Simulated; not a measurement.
Reactions of `[CH3][V](=[O])([OH])[F]`.

Isolated molecules relaxed with PBE0-D4/def2-TZVP; ΔE leaves out vibrations. CCSD(T)/CBS is the MP2 limit (def2-TZVPP, def2-QZVPP) plus CCSD(T) − MP2 in def2-TZVPP, frozen cores. This one scheme is used for every species. For V outer-core shells are correlated without core-valence functions, which leaves a few kJ/mol of doubt a bond. Scalar relativity is left out up to krypton. One conformer a species, not always the lowest.

Order these by ΔE at CCSD(T)/CBS, lowest first. (Best estimate.)
A. `[CH3][V](=[O])([OH])[F]` + H₂O → `[O]=[V]([OH])([OH])[F]` + CH₄
B. `[CH3][V](=[O])([OH])[F]` + HCl → `[CH3][V](=[O])([F])[Cl]` + H₂O
C. `[CH3][V](=[O])([OH])[F]` + H₂O → `[CH3][V](=[O])([OH])[OH]` + H–F
D. `[CH3][V](=[O])([OH])[F]` + CH₄ → `[CH3][V]([CH3])(=[O])[F]` + H₂O
E. `[CH3][V](=[O])([OH])[F]` + NH₃ → `[CH3][V]([NH2])(=[O])[F]` + H₂O
F. `[CH3][V](=[O])([OH])[F]` + H–F → `[O]=[V]([OH])([F])[F]` + CH₄

F (-34.4 kcal/mol), A (-30.2 kcal/mol), B (-7.8 kcal/mol), E (+4.1 kcal/mol), C (+9.2 kcal/mol), D (+30.8 kcal/mol).

Largest T1 diagnostic: 0.032, for `[O]=[V]([OH])([OH])[F]`, so its coupled-cluster energy is less sure.

Wall times of runs on species here (2 to 11 atoms): CCSD(T)/def2-QZVPP single point (5 runs), 0.75 to 10 s each on 2 threads; CCSD(T)/def2-TZVPP single point (12 runs), 0.25 s to 13 min each on 2 to 4 threads. They ran on various AMD EPYC and Arm Neoverse processors (where recorded). Some hosts were shared with other jobs. The program was a development build.
